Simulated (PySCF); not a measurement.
PBE0-D3(BJ)/def2-SVP geometry optimisation, IEF-PCM water with PySCF 2.14 and geomeTRIC: [TiO(CN)4]3-, charge -3, multiplicity 2. Start (model start, shaken):

```
10

Ti    0.0000    0.0045   -0.0041
O    -0.0134   -0.0068    1.7551
C     1.9804    0.0201   -0.3564
N     3.1175    0.0073   -0.5460
C    -1.9779   -0.0140   -0.3495
N    -3.1163   -0.0202   -0.5582
C    -0.0285    1.9601   -0.3767
N    -0.0035    3.1077   -0.5473
C     0.0024   -1.9823   -0.3868
N    -0.0081   -3.1275   -0.5496
```

| step | E − E(start) / kcal mol⁻¹ | largest force / Eh bohr⁻¹ |
| --- | --- | --- |
| 0 | 0.00 | 0.12203 |
| 1 | -23.61 | 0.05923 |
| 2 | -27.69 | 0.02448 |
| 3 | -29.91 | 0.02049 |
| 4 | -31.47 | 0.00927 |
| 5 | -31.05 | 0.00593 |
| 6 | -31.59 | 0.00476 |
| 7 | -31.69 | 0.00281 |
| 8 | -31.72 | 0.00064 |
| 9 | -31.75 | 0.00054 |
| 10 | -31.76 | 0.00054 |
| 11 | -31.77 | 0.00044 |
| 12 | -31.78 | 0.00066 |
| 13 | -31.79 | 0.00057 |
| 14 | -31.81 | 0.00043 |
| 15 | -31.81 | 0.00037 |

The optimisation met its thresholds. End point:

```
10

Ti   -0.0045   -0.0041    0.2593
O    -0.0024   -0.0009    1.9122
C     2.1457    0.1161   -0.3500
N     3.2797    0.1751   -0.6434
C    -2.1575   -0.1274   -0.3382
N    -3.2924   -0.1882   -0.6279
C    -0.1226    2.1369   -0.3780
N    -0.1766    3.2651   -0.6938
C     0.1147   -2.1478   -0.3713
N     0.1683   -3.2757   -0.6883
```

Metal–donor distances, start → end: O2 1.759 → 1.653 Å, C3 2.012 → 2.238 Å, C5 2.008 → 2.238 Å, C7 1.991 → 2.237 Å, C9 2.023 → 2.238 Å.

No frequencies were computed, so the end point may be a saddle point.

The job took 13 min on one thread of Arm Neoverse N1 (shared host), with 157 basis functions and a peak of 1.4 GiB, launched as `OMP_NUM_THREADS=1 python lf_run.py task.json out`.
